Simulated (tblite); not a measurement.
A geometry optimisation, step by step.

C8H12S.
Bonds: C1–C2, C2–S3 (double), C2–C4, C4–C5 (triple), C5–C6, C6–C7, C6–C8, C6–C9. Hydrogens: H10, H11, H12 on C1; H13, H14, H15 on C7; H16, H17, H18 on C8; H19, H20, H21 on C9.

Computed with GFN2-xTB (tblite), gas phase: L-BFGS steps from a force-field or distance-geometry start until the largest atomic force falls under 0.01 eV/Å. 4 of its 69 geometries are shown.

Step 0: E = -718.9734 eV, largest atomic force 2.288 eV/Å
```
atom  x, y, z in Å  |  force x, y, z in eV/Å
C1      3.747   -0.198   -0.439   -0.663   0.026  -0.157
C2      2.698   -1.042    0.219   -0.819  -0.703   0.812
S3      3.053   -2.435    1.089   -0.242   1.228  -0.840
C4      1.325   -0.614    0.169    2.233  -0.493  -0.067
C5      0.179   -0.260    0.138   -1.664   0.511  -0.141
C6     -1.238    0.177    0.076    0.640  -0.085   0.282
C7     -2.084   -0.744    0.956   -0.095  -0.351   0.514
C8     -1.728    0.116   -1.366   -0.327  -0.248  -0.513
C9     -1.335    1.617    0.596   -0.064   0.572   0.318
H10     3.958    0.665    0.203   -0.006  -0.146  -0.148
H11     3.357    0.170   -1.399    0.139   0.016   0.265
H12     4.660   -0.754   -0.617    0.048  -0.101   0.150
H13    -2.030   -1.787    0.630    0.092   0.196  -0.059
H14    -3.135   -0.451    0.941    0.127   0.086  -0.087
H15    -1.750   -0.718    2.005   -0.023   0.065  -0.382
H16    -1.668   -0.906   -1.758    0.026   0.185   0.137
H17    -2.779    0.433   -1.440    0.358  -0.066   0.160
H18    -1.143    0.754   -2.027    0.052   0.028   0.117
H19    -2.377    1.978    0.575    0.380  -0.291  -0.036
H20    -0.979    1.703    1.634   -0.110  -0.165  -0.379
H21    -0.741    2.313   -0.008   -0.081  -0.266   0.052
```

Step 23: E = -719.1079 eV, largest atomic force 0.018 eV/Å
```
atom  x, y, z in Å  |  force x, y, z in eV/Å
C1      3.694   -0.197   -0.438    0.000  -0.004   0.005
C2      2.644   -1.020    0.231   -0.005   0.000   0.005
S3      2.995   -2.399    1.043    0.012  -0.013  -0.003
C4      1.323   -0.566    0.162   -0.008  -0.002  -0.004
C5      0.159   -0.245    0.132    0.003   0.002   0.001
C6     -1.230    0.176    0.085   -0.001   0.005   0.004
C7     -2.069   -0.755    0.967    0.000   0.000   0.000
C8     -1.714    0.106   -1.370    0.002   0.002   0.002
C9     -1.319    1.619    0.599   -0.001   0.003   0.000
H10     3.922    0.668    0.186   -0.010   0.013   0.001
H11     3.340    0.171   -1.400    0.006  -0.002  -0.012
H12     4.603   -0.778   -0.569    0.006  -0.006   0.003
H13    -1.993   -1.782    0.617    0.002  -0.001  -0.004
H14    -3.113   -0.453    0.940    0.000   0.001   0.000
H15    -1.721   -0.719    1.997    0.001   0.002   0.003
H16    -1.640   -0.912   -1.747    0.001  -0.003   0.001
H17    -2.751    0.426   -1.429   -0.003  -0.001  -0.001
H18    -1.112    0.753   -2.006    0.001   0.002  -0.001
H19    -2.352    1.959    0.572   -0.001   0.000  -0.001
H20    -0.959    1.681    1.623   -0.002   0.001   0.000
H21    -0.717    2.283   -0.018   -0.004   0.002   0.001
```

Step 45: E = -719.1107 eV, largest atomic force 0.023 eV/Å
```
atom  x, y, z in Å  |  force x, y, z in eV/Å
C1      3.683   -0.203   -0.430    0.006   0.003  -0.007
C2      2.637   -1.052    0.212    0.010   0.010   0.011
S3      2.987   -2.472    0.951   -0.005   0.010  -0.010
C4      1.321   -0.583    0.168    0.003  -0.004  -0.003
C5      0.168   -0.224    0.144   -0.003  -0.007   0.001
C6     -1.222    0.194    0.094   -0.012  -0.015  -0.013
C7     -2.052   -0.749    0.973   -0.007  -0.008   0.009
C8     -1.697    0.111   -1.363   -0.011   0.001  -0.014
C9     -1.334    1.636    0.603   -0.002   0.001   0.002
H10     3.791    0.728    0.129    0.003  -0.008  -0.009
H11     3.384    0.057   -1.446    0.012   0.000   0.002
H12     4.637   -0.723   -0.448   -0.001   0.001   0.010
H13    -1.967   -1.773    0.616   -0.002  -0.004   0.004
H14    -3.100   -0.457    0.949   -0.003   0.006  -0.002
H15    -1.704   -0.716    2.002    0.000   0.004   0.008
H16    -1.602   -0.907   -1.736    0.002   0.007   0.000
H17    -2.740    0.410   -1.429   -0.005   0.001   0.004
H18    -1.105    0.767   -1.998    0.005   0.000   0.003
H19    -2.372    1.959    0.569   -0.012   0.003  -0.002
H20    -0.982    1.707    1.629    0.010  -0.004   0.013
H21    -0.741    2.308   -0.013    0.012   0.002  -0.006
```

Step 68: E = -719.1121 eV, largest atomic force 0.009 eV/Å
```
atom  x, y, z in Å  |  force x, y, z in eV/Å
C1      3.698   -0.198   -0.426    0.002   0.005   0.002
C2      2.637   -1.046    0.193    0.000   0.003   0.002
S3      2.970   -2.483    0.906    0.001  -0.001   0.000
C4      1.322   -0.574    0.147   -0.002  -0.001   0.000
C5      0.163   -0.232    0.140    0.001  -0.005  -0.002
C6     -1.227    0.188    0.097    0.004   0.005   0.003
C7     -2.062   -0.748    0.979    0.003   0.001  -0.003
C8     -1.704    0.110   -1.360    0.001   0.000   0.001
C9     -1.329    1.631    0.608    0.003   0.000   0.000
H10     3.748    0.763    0.086   -0.001   0.001  -0.001
H11     3.458    0.000   -1.471   -0.002  -0.005   0.006
H12     4.663   -0.693   -0.360   -0.005   0.001   0.000
H13    -1.976   -1.774    0.630   -0.003  -0.003   0.002
H14    -3.109   -0.454    0.946    0.002  -0.002  -0.001
H15    -1.721   -0.706    2.010    0.004   0.000  -0.004
H16    -1.605   -0.904   -1.738   -0.006  -0.006  -0.003
H17    -2.749    0.406   -1.423   -0.003   0.003   0.001
H18    -1.115    0.772   -1.991   -0.001   0.004  -0.002
H19    -2.365    1.962    0.573    0.008  -0.001   0.003
H20    -0.977    1.697    1.635   -0.003   0.001  -0.004
H21    -0.729    2.299   -0.006   -0.002  -0.002   0.002
```

**Question.** Summarise the path.

**Answer.** The energy falls by 3.20 kcal/mol from step 0 to step 68; nine tenths of that is first reached at step 7. It rises by more than 0.2 meV at step 1. The largest force goes from 2.288 to 0.009 eV/Å. Among the bonds C2=S3 changes most, from 1.681 to 1.639 Å; the atoms move by 0.109 Å rms after alignment.

**Question.** Follow the three bonds and two angles with the largest change from start to end.

**Answer.** 
```json
{"step": "0", "E above end (kcal/mol)": "3.20", "largest force (eV/Å)": "2.288", "C2=S3 (Å)": "1.681", "C2–C4 (Å)": "1.439", "C5–C6 (Å)": "1.485", "C2–C4–C5 (°)": "179.5", "S3–C2–C4 (°)": "117.8"}
{"step": "3", "E above end (kcal/mol)": "0.93", "largest force (eV/Å)": "0.260", "C2=S3 (Å)": "1.642", "C2–C4 (Å)": "1.412", "C5–C6 (Å)": "1.472", "C2–C4–C5 (°)": "178.3", "S3–C2–C4 (°)": "119.6"}
{"step": "6", "E above end (kcal/mol)": "0.34", "largest force (eV/Å)": "0.183", "C2=S3 (Å)": "1.639", "C2–C4 (Å)": "1.400", "C5–C6 (Å)": "1.455", "C2–C4–C5 (°)": "177.3", "S3–C2–C4 (°)": "120.8"}
{"step": "9", "E above end (kcal/mol)": "0.18", "largest force (eV/Å)": "0.072", "C2=S3 (Å)": "1.639", "C2–C4 (Å)": "1.401", "C5–C6 (Å)": "1.453", "C2–C4–C5 (°)": "176.8", "S3–C2–C4 (°)": "120.8"}
{"step": "12", "E above end (kcal/mol)": "0.15", "largest force (eV/Å)": "0.047", "C2=S3 (Å)": "1.640", "C2–C4 (Å)": "1.398", "C5–C6 (Å)": "1.453", "C2–C4–C5 (°)": "177.0", "S3–C2–C4 (°)": "120.3"}
{"step": "15", "E above end (kcal/mol)": "0.13", "largest force (eV/Å)": "0.064", "C2=S3 (Å)": "1.638", "C2–C4 (Å)": "1.398", "C5–C6 (Å)": "1.452", "C2–C4–C5 (°)": "176.8", "S3–C2–C4 (°)": "120.1"}
{"step": "18", "E above end (kcal/mol)": "0.11", "largest force (eV/Å)": "0.041", "C2=S3 (Å)": "1.640", "C2–C4 (Å)": "1.398", "C5–C6 (Å)": "1.452", "C2–C4–C5 (°)": "176.4", "S3–C2–C4 (°)": "120.0"}
{"step": "21", "E above end (kcal/mol)": "0.10", "largest force (eV/Å)": "0.019", "C2=S3 (Å)": "1.639", "C2–C4 (Å)": "1.398", "C5–C6 (Å)": "1.452", "C2–C4–C5 (°)": "176.2", "S3–C2–C4 (°)": "120.0"}
{"step": "24", "E above end (kcal/mol)": "0.09", "largest force (eV/Å)": "0.015", "C2=S3 (Å)": "1.639", "C2–C4 (Å)": "1.398", "C5–C6 (Å)": "1.452", "C2–C4–C5 (°)": "176.2", "S3–C2–C4 (°)": "120.0"}
{"step": "27", "E above end (kcal/mol)": "0.09", "largest force (eV/Å)": "0.022", "C2=S3 (Å)": "1.639", "C2–C4 (Å)": "1.398", "C5–C6 (Å)": "1.452", "C2–C4–C5 (°)": "176.2", "S3–C2–C4 (°)": "120.2"}
{"step": "30", "E above end (kcal/mol)": "0.09", "largest force (eV/Å)": "0.025", "C2=S3 (Å)": "1.639", "C2–C4 (Å)": "1.398", "C5–C6 (Å)": "1.452", "C2–C4–C5 (°)": "176.5", "S3–C2–C4 (°)": "120.3"}
{"step": "33", "E above end (kcal/mol)": "0.08", "largest force (eV/Å)": "0.027", "C2=S3 (Å)": "1.639", "C2–C4 (Å)": "1.398", "C5–C6 (Å)": "1.452", "C2–C4–C5 (°)": "177.1", "S3–C2–C4 (°)": "120.3"}
{"step": "35", "E above end (kcal/mol)": "0.07", "largest force (eV/Å)": "0.034", "C2=S3 (Å)": "1.639", "C2–C4 (Å)": "1.398", "C5–C6 (Å)": "1.452", "C2–C4–C5 (°)": "177.3", "S3–C2–C4 (°)": "120.3"}
{"step": "38", "E above end (kcal/mol)": "0.06", "largest force (eV/Å)": "0.067", "C2=S3 (Å)": "1.639", "C2–C4 (Å)": "1.398", "C5–C6 (Å)": "1.452", "C2–C4–C5 (°)": "177.4", "S3–C2–C4 (°)": "120.2"}
{"step": "41", "E above end (kcal/mol)": "0.04", "largest force (eV/Å)": "0.017", "C2=S3 (Å)": "1.638", "C2–C4 (Å)": "1.398", "C5–C6 (Å)": "1.452", "C2–C4–C5 (°)": "177.4", "S3–C2–C4 (°)": "120.4"}
{"step": "44", "E above end (kcal/mol)": "0.03", "largest force (eV/Å)": "0.016", "C2=S3 (Å)": "1.638", "C2–C4 (Å)": "1.398", "C5–C6 (Å)": "1.452", "C2–C4–C5 (°)": "177.5", "S3–C2–C4 (°)": "120.4"}
{"step": "47", "E above end (kcal/mol)": "0.03", "largest force (eV/Å)": "0.021", "C2=S3 (Å)": "1.639", "C2–C4 (Å)": "1.398", "C5–C6 (Å)": "1.452", "C2–C4–C5 (°)": "177.4", "S3–C2–C4 (°)": "120.4"}
{"step": "50", "E above end (kcal/mol)": "0.02", "largest force (eV/Å)": "0.026", "C2=S3 (Å)": "1.638", "C2–C4 (Å)": "1.398", "C5–C6 (Å)": "1.452", "C2–C4–C5 (°)": "177.3", "S3–C2–C4 (°)": "120.2"}
{"step": "53", "E above end (kcal/mol)": "0.02", "largest force (eV/Å)": "0.019", "C2=S3 (Å)": "1.639", "C2–C4 (Å)": "1.398", "C5–C6 (Å)": "1.452", "C2–C4–C5 (°)": "177.2", "S3–C2–C4 (°)": "120.2"}
{"step": "56", "E above end (kcal/mol)": "0.01", "largest force (eV/Å)": "0.013", "C2=S3 (Å)": "1.639", "C2–C4 (Å)": "1.398", "C5–C6 (Å)": "1.452", "C2–C4–C5 (°)": "176.8", "S3–C2–C4 (°)": "120.3"}
{"step": "59", "E above end (kcal/mol)": "0.01", "largest force (eV/Å)": "0.017", "C2=S3 (Å)": "1.639", "C2–C4 (Å)": "1.398", "C5–C6 (Å)": "1.452", "C2–C4–C5 (°)": "176.7", "S3–C2–C4 (°)": "120.2"}
{"step": "62", "E above end (kcal/mol)": "0.01", "largest force (eV/Å)": "0.017", "C2=S3 (Å)": "1.639", "C2–C4 (Å)": "1.398", "C5–C6 (Å)": "1.452", "C2–C4–C5 (°)": "176.5", "S3–C2–C4 (°)": "120.1"}
{"step": "65", "E above end (kcal/mol)": "0.00", "largest force (eV/Å)": "0.017", "C2=S3 (Å)": "1.639", "C2–C4 (Å)": "1.398", "C5–C6 (Å)": "1.452", "C2–C4–C5 (°)": "176.3", "S3–C2–C4 (°)": "120.1"}
{"step": "68", "E above end (kcal/mol)": "0.00", "largest force (eV/Å)": "0.009", "C2=S3 (Å)": "1.639", "C2–C4 (Å)": "1.398", "C5–C6 (Å)": "1.452", "C2–C4–C5 (°)": "176.3", "S3–C2–C4 (°)": "120.1"}
```

The cost below is that of the whole relaxation. On Intel Xeon at 2.50 GHz, one thread, no GPU, shared host with 64 logical CPUs at a one-minute load of 8.6, this took 1.6 s.
